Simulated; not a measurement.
`CO[SiH](Cl)I` + HCl → `CO[SiH](Cl)Cl` + HI at 298.15 K and 1 bar (ligand exchange at the Si–I bond).

Computed with an electronic-structure code on PBE0-D4/def2-TZVP structures; ΔE is electronic, products minus reactants. CCSD(T)/CBS is the MP2 limit (def2-TZVPP, def2-QZVPP) plus CCSD(T) − MP2 in def2-TZVPP, frozen cores. This one scheme is used for every species. Elements past krypton have def2 core potentials. For I outer-core shells are correlated without core-valence functions, which leaves a few kJ/mol of doubt a bond. Each species was taken in one conformer, which may not be the lowest.

| species | CCSD(T)/CBS energy (Eh) | H − E (kJ/mol) | S (J/(mol·K)) |
| --- | --- | --- | --- |
| `CO[SiH](Cl)I` | -1162.05764 | 164.7 | 384.2 |
| HCl | -460.38127 | 26.6 | 186.8 |
| `CO[SiH](Cl)Cl` | -1324.41131 | 166.5 | 360.8 |
| HI | -298.03592 | 22.7 | 206.5 |

H − E and S are ideal-gas, rigid-rotor, harmonic terms from PBE0-D4/def2-TZVP, for one conformer and one mirror image of each species. 1 Eh = 2625.50 kJ/mol, R = 8.31446 J/(mol·K).

Task: By hand: ΔE, ΔH, ΔS and ΔG.

Result: ΔE = (-1324.41131) + (-298.03592) − (-1162.05764) − (-460.38127) = -0.00832 Eh = -21.8 kJ/mol. Δ(H − E) = 166.5 + 22.7 − 164.7 − 26.6 = -2.1, so ΔH = -23.9 kJ/mol. ΔS = 360.8 + 206.5 − 384.2 − 186.8 = -3.7 J/(mol·K). ΔG = -23.9 − 298.15 × (-3.7)/1000 = -22.8 kJ/mol.

Task: By hand: the equilibrium constant, and the temperature at which ΔG would vanish if ΔH and ΔS stayed fixed.

Result: log₁₀ K = −ΔG/(RT ln 10) = 4.0. ΔG = 0 at ΔH/ΔS = 6459 K, far beyond where these terms or the molecules hold.

The number of gas molecules stays the same, so ΔS is small and ΔH decides. A doubt of 5 kJ/mol in ΔE shifts log₁₀ K by 0.9 here. Other conformers and mirror images would add mixing entropy, several J/(mol·K) or more a flexible species. These are equilibria of isolated gas molecules and say nothing of rates. Largest T1 diagnostic: 0.010 (customary marks: 0.02 for closed shells, 0.045 for open ones).

Wall-clock times of runs on species here (2 to 9 atoms): CCSD(T)/def2-QZVPP single point (2 runs), 0.95 to 2.6 s each on 2 threads; PBE0-D4/def2-TZVPP single point (4 runs), 0.2 to 7 s each on 2 to 4 threads; PBE0-D4/def2-TZVP relaxation (4 runs), 0.65 to 96 s each on 2 to 4 threads; MP2/def2-QZVPP single point (2 runs), 18 to 37 s each on 4 threads; CCSD(T)/def2-TZVPP single point (4 runs), 0.25 s to 8 min each on 2 to 4 threads; PBE0-D4/def2-TZVP vibrational analysis (4 runs), 1.5 s to 4.9 min each on 2 to 4 threads. The processor was Arm Neoverse V1 (where recorded). Some hosts were shared, and the program was a development build.
